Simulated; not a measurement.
Reactions of `Cl[SiH2][SiH]1CC1`.

Isolated molecules relaxed with PBE0-D4/def2-TZVP; ΔE leaves out vibrations. CCSD(T)/CBS adds triple-zeta CCSD(T) − MP2 to the extrapolated MP2 energy (def2 sets, frozen cores). This one scheme is used for every species. Double bonds are as drawn, so ΔE can hold a change between cis and trans. DFT in def2-TZVPP. B3LYP here is the variant with VWN-RPA as its local correlation; programs differ in this. For Br, Ge outer-core shells are correlated without core-valence functions, which leaves a few kJ/mol of doubt a bond. Scalar relativity is left out up to krypton. Each species was taken in one conformer, which may not be the lowest.

```
                                                                   reaction  B3LYP-D4 (kcal/mol)  CCSD(T)/CBS(def2) (kcal/mol)
   `Cl[SiH2][SiH]1CC1` + `O[SiH](F)S` → `O[SiH](F)S[SiH2]Cl` + `C1C[SiH2]1`                -13.6                         -13.8
                   `Cl[SiH2][SiH]1CC1` + CH₃SH → `CS[SiH]1CC1` + `[SiH3]Cl`                -11.1                         -11.6
`Cl[SiH2][SiH]1CC1` + `BC([SiH3])Cl` → `Cl[SiH]1CC1` + `BC([SiH3])[SiH2]Cl`                -41.1                         -43.5
             `Cl[SiH2][SiH]1CC1` + `OCBF` → `OCB(F)[SiH2]Cl` + `C1C[SiH2]1`                  8.1                           8.8
 `Cl[SiH2][SiH]1CC1` + `CO[SiH](F)S` → `CO[SiH](F)S[SiH2]Cl` + `C1C[SiH2]1`                -14.2                         -14.6
                 `Cl[SiH2][SiH]1CC1` + `C#N` → `N#C[SiH2]Cl` + `C1C[SiH2]1`                 -5.3                          -5.4
   `Cl[SiH2][SiH]1CC1` + `CN[SiH2]O` → `CN([SiH2]O)[SiH2]Cl` + `C1C[SiH2]1`                -13.6                         -13.9
                `Cl[SiH2][SiH]1CC1` + `BCCB` → `BC[SiH]1CC1` + `BC[SiH2]Cl`                -18.2                         -16.5
`Cl[SiH2][SiH]1CC1` + `[F][GeH2][Br]` → `Br[SiH]1CC1` + `[F][GeH2][SiH2]Cl`                 -0.5                          -1.2
    `Cl[SiH2][SiH]1CC1` + `O/C=C(\O)F` → `O/C=C(\O)[SiH2]Cl` + `F[SiH]1CC1`                -47.0                         -49.4
```

Largest T1 diagnostic: 0.014, for `C#N`.

Wall times of runs on species here (3 to 14 atoms): PBE0-D4/def2-TZVPP single point (27 runs), 0.3 to 8.5 s each on 2 to 4 threads, plus one NVIDIA H100 GPU for 3 of the runs; B3LYP-D4/def2-TZVPP single point (27 runs), 0.35 to 13 s each on 2 to 4 threads, plus one NVIDIA H100 GPU for 3 of the runs; CCSD(T)/def2-TZVPP single point (27 runs), 0.6 s to 7.6 min each on 2 to 4 threads, plus one NVIDIA H100 GPU for 4 of the runs; PBE0-D4/def2-TZVP vibrational analysis (19 runs), 3.6 s to 4.4 min each on 2 to 4 threads. They ran on various AMD EPYC, Arm Neoverse and Intel Xeon processors (where recorded). Some hosts and some GPUs were shared, so the times are rough. The program was a development build.
